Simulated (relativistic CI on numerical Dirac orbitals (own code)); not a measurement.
**Sensitivity of the levels of Ac⁶⁰⁺ to α and to the nuclear radius**

Computed by Dirac-Coulomb-Breit CI, orbitals from a KLI potential per configuration, derivatives by finite differences, unscaled Slater integrals, QED left out (own radial code, finite nucleus).

Configuration list (outside the closed core [Ar] 3d10): 4s, 4p, 4d, 4f, 5s, 5p, 5d, 5f. Levels of other configurations are missing.

With x = (α/α₀)² − 1 an excitation energy changes as ω = ω₀ + qx; K = 2q/ω₀ is the relative enhancement. Terms are leading LS components, so labels can repeat. The field-shift factor is F = δν/δ⟨r²⟩ for the transition from the lowest level.

Lowest level 4s ²S1/2.

| Level | ω₀ (cm⁻¹) | q (cm⁻¹) | F (GHz/fm²) |
| --- | --- | --- | --- |
| 4p ²P°1/2 | 1133140 | 290800 | -9800 |
| 4p ²P°3/2 | 3310653 | 3.225e+06 | -10900 |
| 4d ²D3/2 | 4940635 | 3.337e+06 | -10900 |
| 4d ²D5/2 | 5391390 | 3.809e+06 | -10900 |
| 4f ²F°5/2 | 7101953 | 3.792e+06 | -10800 |
| 4f ²F°7/2 | 7233419 | 3.919e+06 | -10700 |
| 5s ²S1/2 | 13390731 | 2.023e+06 | -5650 |
| 5p ²P°1/2 | 13945601 | 2.148e+06 | -10200 |
| 5p ²P°3/2 | 14981016 | 3.526e+06 | -10800 |
| 5d ²D3/2 | 15766771 | 3.577e+06 | -10700 |
| 5d ²D5/2 | 15987644 | 3.808e+06 | -10700 |
| 5f ²F°5/2 | 16753156 | 3.799e+06 | -10700 |
| 5f ²F°7/2 | 16827075 | 3.871e+06 | -10700 |

At this charge energies of transitions that change n are usually good to better than 1 %, and those within a shell (Δn = 0) to a few per cent.

Question: Which transition from the lowest level has the largest |K|?

Answer: 4p ²P°3/2 at 3310653 cm⁻¹, K = 1.95.
